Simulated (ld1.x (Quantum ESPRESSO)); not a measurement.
# Po (Z = 84) TM: all-electron and pseudo phase curves

Po, norm-conserving Troullier–Martins (Kleinman–Bylander form), made with ld1.x (Quantum ESPRESSO) 7.5 (LDA (PZ), scalar-relativistic). Core [Xe] 4f14 5d10, reference 6s2 6p4. Waves: 6s (bound): rc 1.55 bohr; 6p (bound): rc 2.25 bohr. Local part: the p channel. Core correction: none.

The phase is arctan(r·u′/u) with u = r·R(r), unwrapped; energies in Ry, scanned from -3 to 5 Ry. A pole is an energy at which the radial function vanishes at the test radius. The pseudo phase is shifted by a multiple of π to meet the all-electron one at the reference energy, and phase errors are pseudo minus all-electron; the curves can meet again beyond the range given. Levels narrower than the energy grid can be missing from the lists of poles.

```
channel  radius (bohr)  reference energy (Ry)  poles, all-electron  poles, pseudo  unbroken range about the reference energy with phases within 0.05 rad  phase error 1 Ry above the reference energy (rad)
      s           2.46                  -1.26                 0.09           0.05                                                              below 2.0                                             -0.003
      p           2.46                  -0.43                 2.08           1.95                                                              below 3.7                                             -0.005
```

Phases in the p channel:

```json
{"E (Ry)": "-3.00", "all-electron": "1.275", "pseudo": "1.272"}
{"E (Ry)": "-2.76", "all-electron": "1.255", "pseudo": "1.252"}
{"E (Ry)": "-2.52", "all-electron": "1.230", "pseudo": "1.228"}
{"E (Ry)": "-2.28", "all-electron": "1.200", "pseudo": "1.197"}
{"E (Ry)": "-2.04", "all-electron": "1.162", "pseudo": "1.159"}
{"E (Ry)": "-1.80", "all-electron": "1.111", "pseudo": "1.108"}
{"E (Ry)": "-1.56", "all-electron": "1.042", "pseudo": "1.038"}
{"E (Ry)": "-1.32", "all-electron": "0.941", "pseudo": "0.938"}
{"E (Ry)": "-1.08", "all-electron": "0.786", "pseudo": "0.783"}
{"E (Ry)": "-0.84", "all-electron": "0.530", "pseudo": "0.528"}
{"E (Ry)": "-0.60", "all-electron": "0.118", "pseudo": "0.118"}
{"E (Ry)": "-0.36", "all-electron": "-0.395", "pseudo": "-0.395"}
{"E (Ry)": "-0.12", "all-electron": "-0.806", "pseudo": "-0.807"}
{"E (Ry)": "0.12", "all-electron": "-1.061", "pseudo": "-1.064"}
{"E (Ry)": "0.36", "all-electron": "-1.217", "pseudo": "-1.222"}
{"E (Ry)": "0.60", "all-electron": "-1.319", "pseudo": "-1.324"}
{"E (Ry)": "0.84", "all-electron": "-1.389", "pseudo": "-1.396"}
{"E (Ry)": "1.08", "all-electron": "-1.442", "pseudo": "-1.450"}
{"E (Ry)": "1.32", "all-electron": "-1.483", "pseudo": "-1.492"}
{"E (Ry)": "1.56", "all-electron": "-1.516", "pseudo": "-1.526"}
{"E (Ry)": "1.80", "all-electron": "-1.543", "pseudo": "-1.555"}
{"E (Ry)": "2.04", "all-electron": "-1.567", "pseudo": "-1.581"}
{"E (Ry)": "2.28", "all-electron": "-1.588", "pseudo": "-1.604"}
{"E (Ry)": "2.52", "all-electron": "-1.608", "pseudo": "-1.627"}
{"E (Ry)": "2.76", "all-electron": "-1.626", "pseudo": "-1.648"}
{"E (Ry)": "3.00", "all-electron": "-1.644", "pseudo": "-1.671"}
{"E (Ry)": "3.24", "all-electron": "-1.661", "pseudo": "-1.694"}
{"E (Ry)": "3.48", "all-electron": "-1.679", "pseudo": "-1.719"}
{"E (Ry)": "3.72", "all-electron": "-1.697", "pseudo": "-1.747"}
{"E (Ry)": "3.96", "all-electron": "-1.716", "pseudo": "-1.781"}
{"E (Ry)": "4.20", "all-electron": "-1.738", "pseudo": "-1.822"}
{"E (Ry)": "4.44", "all-electron": "-1.761", "pseudo": "-1.875"}
{"E (Ry)": "4.68", "all-electron": "-1.788", "pseudo": "-1.950"}
{"E (Ry)": "4.92", "all-electron": "-1.820", "pseudo": "-2.061"}
```

Time and hardware: the calculation behind this took 2.2 s of wall time on one thread (processor not recorded).
